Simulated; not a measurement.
Program: an electronic-structure code. Geometries: PBE0-D4/def2-TZVP. ΔE: electronic, gas phase. CBS: MP2 limit from def2 TZ/QZ plus the TZ coupled-cluster correction, frozen cores. DFT in def2-TZVPP. Each species was taken in one conformer, which may not be the lowest.

Consider the redistribution: `F[SiH](F)C[O][AlH2]` + `BOC[SiH3]` → `[AlH2][O]C[SiH3]` + `BOC[SiH](F)F`.

```json
{"level": "PBE-D4", "ΔE (kJ/mol)": "2.6"}
{"level": "r2SCAN-D4", "ΔE (kJ/mol)": "2.6"}
```

Task: What does CCSD(T)/CBS give? (Best estimate.)

Result: The calculation gave: +2.8 kJ/mol. The listed levels differ from it by -0.2, -0.2 kJ/mol.

Largest T1 diagnostic among the species: 0.014.

CCSD(T)/CBS has its own doubt, a few kJ/mol and more with outer-core shells, so smaller differences from it don't rank the levels.

Wall times of runs on species here: CCSD(T)/def2-TZVPP single point (4 runs), 2.3 to 9.1 min each. They ran on 2 to 4 threads of various Arm Neoverse and Intel Xeon processors. Shared hosts; development build.
